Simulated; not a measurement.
Program: an electronic-structure code.

The input (input.yaml):

```yaml
crystal:
  periodic: [false, false, false]
  atoms:
    - { symbol: C, position_ang: [-1.957758, 0.740551, 1.630059] }
    - { symbol: Ga, position_ang: [-0.933267, 2.507841, 1.272582] }
    - { symbol: Si, position_ang: [0.529596, 0.083003, -0.900185] }
    - { symbol: C, position_ang: [0.688432, -1.461477, 0.158632] }
    - { symbol: "N", position_ang: [1.964987, 0.255708, -1.878155] }
    - { symbol: H, position_ang: [-1.371292, 0.057035, 2.285775] }
    - { symbol: H, position_ang: [-2.904819, 0.974564, 2.165727] }
    - { symbol: H, position_ang: [-2.230351, 0.176455, 0.710232] }
    - { symbol: H, position_ang: [0.480774, 1.352347, -0.048459] }
    - { symbol: H, position_ang: [-0.796471, 0.054411, -1.633587] }
    - { symbol: H, position_ang: [0.736355, -2.368969, -0.47838] }
    - { symbol: H, position_ang: [-0.188493, -1.565796, 0.827901] }
    - { symbol: H, position_ang: [1.608217, -1.422888, 0.775453] }
    - { symbol: H, position_ang: [2.084711, 1.114482, -2.422523] }
    - { symbol: H, position_ang: [2.26758, -0.54817, -2.435671] }
basis:
  gaussian: { orbitals: def2-SVP }
hamiltonian:
  xc: pbe
  dispersion: d4
neb:
  order_check: false
  images: 7
  f_tol: 0.05
  max_iterations: 8
  final_atoms:
    - { symbol: C, position_ang: [-1.96569424, 0.7339649, 1.60969761] }
    - { symbol: Ga, position_ang: [-0.72571476, 2.39433687, 1.45378444] }
    - { symbol: Si, position_ang: [0.51336969, 0.07416289, -0.91172601] }
    - { symbol: C, position_ang: [0.68644404, -1.4635267, 0.15422561] }
    - { symbol: "N", position_ang: [1.76784578, 0.08553196, -2.1226887] }
    - { symbol: H, position_ang: [-1.51416433, -0.03052516, 2.28297011] }
    - { symbol: H, position_ang: [-2.92471267, 1.0494026, 2.07817822] }
    - { symbol: H, position_ang: [-2.21802893, 0.23049453, 0.65035894] }
    - { symbol: H, position_ang: [0.53310978, 1.30067983, 0.03055502] }
    - { symbol: H, position_ang: [-0.80094909, 0.1554036, -1.63840934] }
    - { symbol: H, position_ang: [0.64649865, -2.37580701, -0.47405665] }
    - { symbol: H, position_ang: [-0.1279623, -1.51164591, 0.90381024] }
    - { symbol: H, position_ang: [1.65286971, -1.46002379, 0.69934998] }
    - { symbol: H, position_ang: [1.71524762, 0.78513512, -2.86823431] }
    - { symbol: H, position_ang: [2.74004204, -0.01848673, -1.81841414] }
  initial_path: idpp
  optimiser: bfgs
```

Launched with:

```bash
$ dft run input.yaml --threads 2 --pin off --max-ram 3072MiB --backend cpu --events-out ev --progress --plain --runs-dir out
```

Task: What does the program answer?

Result: The program refused the input.

```
Error: YAML parse error: error: line 46 column 14: unknown variant `bfgs`, expected one of quadratic_models, fire, lbfgs
  --> <input>:46:14
   |
44 |     - { symbol: H, position_ang: [2.74004204, -0.01848673, -1.81841414] }
45 |   initial_path: idpp
46 |   optimiser: bfgs
   |              ^ unknown variant `bfgs`, expected one of quadratic_models, fire, lbfgs
```

Run time: a run of the PBE-D4/def2-SVP path search behind this (15 atoms in its input) lasted 0.01 s of wall time on 2 threads of Arm Neoverse V2. The host was shared, so the time is rough. The program was a development build.
